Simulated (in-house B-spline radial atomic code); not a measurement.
**One electron outside the [He] 2s2 2p6 core: Ts CVII (Ts106+)**

Computed with a B-spline radial code for spherical atoms, no-pair Dirac-Coulomb Hamiltonian, finite nucleus. Rungs: frozen-core Dirac-Hartree-Fock (DHF); Brueckner orbitals from the second-order correlation potential; the same with the Coulomb interaction screened by the core and the hole-particle interaction summed; Breit and QED terms from differences of relaxed Dirac-Fock atoms, where computed. Partial waves beyond l = 6 are extrapolated. The tables show a selection of states; those near core-excited levels, with erratic corrections or far from their DHF start are never shown.

The configuration is carried over from the isoelectronic series.

Command:
```bash
python run_mb.py task.json out
```
Settings (nuclear radius in fm, box in bohr, cutoff in hartree):
```
basis_form          2
Z                   117
core_configuration  [He] 2s2 2p6
rms_radius          6.1289
mass_number         294
speed_of_light      137.036
box_radius          1.974
lmax                6
intervals           55
virtual_cutoff      27378.0
```

Run time, properties included: 45 s on 1 thread of Arm Neoverse N1, with other jobs on the host.

Removal energies (eV):

```json
{"state": "3s1/2", "DHF": "23105.8", "second order": "23107.2", "screened": "23107.2", "Breit + QED": "-71", "final": "23036.2"}
{"state": "3p1/2", "DHF": "22813.1", "second order": "22815.1", "screened": "22815.1", "Breit + QED": "-76.8", "final": "22738.4"}
{"state": "3p3/2", "DHF": "18787.5", "second order": "18788.6", "screened": "18788.6", "Breit + QED": "-30.7", "final": "18757.9"}
{"state": "3d3/2", "DHF": "18446.6", "second order": "18448.2", "screened": "18448.2", "Breit + QED": "-22.3", "final": "18425.9"}
{"state": "3d5/2", "DHF": "17751.8", "second order": "17752.9", "screened": "17752.9", "Breit + QED": "-11.9", "final": "17741"}
{"state": "4s1/2", "DHF": "12199.2", "second order": "?", "screened": "?", "Breit + QED": "?", "final": "?"}
{"state": "4p1/2", "DHF": "12082.6", "second order": "12083.5", "screened": "12083.5", "Breit + QED": "-28.5", "final": "12054.9"}
{"state": "4p3/2", "DHF": "10452.9", "second order": "10453.4", "screened": "10453.4", "Breit + QED": "-12.5", "final": "10440.9"}
{"state": "4d3/2", "DHF": "10323.7", "second order": "10324.3", "screened": "10324.3", "Breit + QED": "-8.92", "final": "10315.4"}
{"state": "4d5/2", "DHF": "10023.1", "second order": "10023.5", "screened": "10023.5", "Breit + QED": "-4.6", "final": "10018.9"}
{"state": "4f5/2", "DHF": "9965.83", "second order": "9966.17", "screened": "9966.17", "Breit + QED": "-", "final": "-"}
{"state": "4f7/2", "DHF": "9835.45", "second order": "9835.74", "screened": "9835.74", "Breit + QED": "-", "final": "-"}
{"state": "5s1/2", "DHF": "7491.75", "second order": "?", "screened": "?", "Breit + QED": "?", "final": "?"}
{"state": "5p1/2", "DHF": "7434.9", "second order": "7435.31", "screened": "7435.31", "Breit + QED": "-", "final": "-"}
{"state": "5p3/2", "DHF": "6625.98", "second order": "6626.23", "screened": "6626.23", "Breit + QED": "-", "final": "-"}
{"state": "5d3/2", "DHF": "6562.98", "second order": "6563.24", "screened": "6563.24", "Breit + QED": "-", "final": "-"}
```

(1) What does correlation do to 4s1/2?

(2) What does correlation do to 5s1/2?

Electric-dipole lines from 3s1/2 (reduced matrix elements in atomic units, length form, static core polarisation, sign of DHF taken positive):

```csv
upper,DHF,+ core polarisation,+ Brueckner,λ (nm),A (s⁻¹)
3p1/2,0.07072,0.0703,0.0703,4.1629,6.94e+10
```

Magnetic hyperfine constants per unit nuclear g factor (MHz, nucleus as a uniformly magnetised ball; they apply to isotopes with nuclear spin):

| state | DHF | + core polarisation | + Brueckner |
| --- | --- | --- | --- |
| 3s1/2 | 1.003e+08 | 1.02e+08 | 1.02e+08 |
| 3p1/2 | 4.807e+07 | 4.883e+07 | 4.885e+07 |
| 3p3/2 | 1.177e+06 | 1.185e+06 | 1.185e+06 |
| 4s1/2 | 3.944e+07 | 4.007e+07 | 4.007e+07 |
| 4p1/2 | 1.936e+07 | 1.962e+07 | 1.963e+07 |
| 4p3/2 | 501500 | 499700 | 499800 |

Answers

(1) It adds 0.6534 eV to the removal energy in second order and 0.6457 eV with screening; Breit and QED add -26.8 eV, for a final 12173.1 eV.

(2) It adds 0.2934 eV to the removal energy in second order and 0.2894 eV with screening, giving 7492.04 eV before Breit and QED terms, which weren't computed for this state.
